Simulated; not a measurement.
Reactions of C2H5CdCl (`C[CH2][Cd][Cl]`).

Isolated molecules relaxed with PBE0-D4/def2-TZVP; ΔE leaves out vibrations. CCSD(T)/CBS is the MP2 limit (def2-TZVPP, def2-QZVPP) plus CCSD(T) − MP2 in def2-TZVPP, frozen cores. This one scheme is used for every species. Functionals use def2-TZVPP. def2 core potentials past Kr. For Br, Cd, Ga, Ge, Zr outer-core shells are correlated without core-valence functions, which leaves a few kJ/mol of doubt a bond. Scalar relativity is left out up to krypton. One conformer a species, not always the lowest.

```csv
reaction,CCSD(T)/CBS(def2) (kcal/mol)
`C[CH2][Cd][Cl]` + `OCCCO` → `[OH][Cd][Cl]` + `CCCCCO`,?
`C[CH2][Cd][Cl]` + `CC(N)=O` → `CNC(C)=O` + `[CH3][Cd][Cl]`,1.2
`C[CH2][Cd][Cl]` + `[OH][Ga]([F])[SH]` → `[SH][Cd][Cl]` + `C[CH2][Ga]([OH])[F]`,-4.2
`C[CH2][Cd][Cl]` + `[OH][Zr]([OH])([OH])[Cl]` → `C[CH2][Cd][OH]` + `[OH][Zr]([OH])([Cl])[Cl]`,20.0
`C[CH2][Cd][Cl]` + HCl → `[Cl][Cd][Cl]` + ethane,-32.9
`C[CH2][Cd][Cl]` + `COB(F)Br` → `C[O][Cd][Cl]` + `CCB(F)Br`,27.9
`C[CH2][Cd][Cl]` + CH₃SH → `C[S][Cd][Cl]` + ethane,?
`C[CH2][Cd][Cl]` + `C[S][Ge][NH2]` → `C[S][Cd][Cl]` + `C[CH2][Ge][NH2]`,?
`C[CH2][Cd][Cl]` + `F[Si]O[SiH3]` → `[F][Cd][Cl]` + `CC[Si]O[SiH3]`,38.0
`C[CH2][Cd][Cl]` + `C[CH2][ZnH]` → `[CH3][Cd][Cl]` + `CC[CH2][ZnH]`,-4.9
```

**Question.** Fill in the missing values. (An estimate is asked.)

**Answer.** Computed: `C[CH2][Cd][Cl]` + `OCCCO` → `[OH][Cd][Cl]` + `CCCCCO`: -16.9 kcal/mol; `C[CH2][Cd][Cl]` + CH₃SH → `C[S][Cd][Cl]` + ethane: -24.1 kcal/mol; `C[CH2][Cd][Cl]` + `C[S][Ge][NH2]` → `C[S][Cd][Cl]` + `C[CH2][Ge][NH2]`: +4.2 kcal/mol.

Largest T1 diagnostic: 0.016, for `[OH][Zr]([OH])([OH])[Cl]`.

Wall times of runs on species here (2 to 18 atoms): PBE0-D4/def2-TZVPP single point (28 runs), 0.2 to 6.5 s each on 2 to 4 threads, plus one NVIDIA H100 GPU for one of the runs; PBE0-D4/def2-TZVP vibrational analysis (23 runs), 1.5 s to 3.4 min each on 2 to 4 threads. They ran on various AMD EPYC, Arm Neoverse and Intel Xeon processors (where recorded). Some hosts and some GPUs were shared with other jobs. The program was a development build.
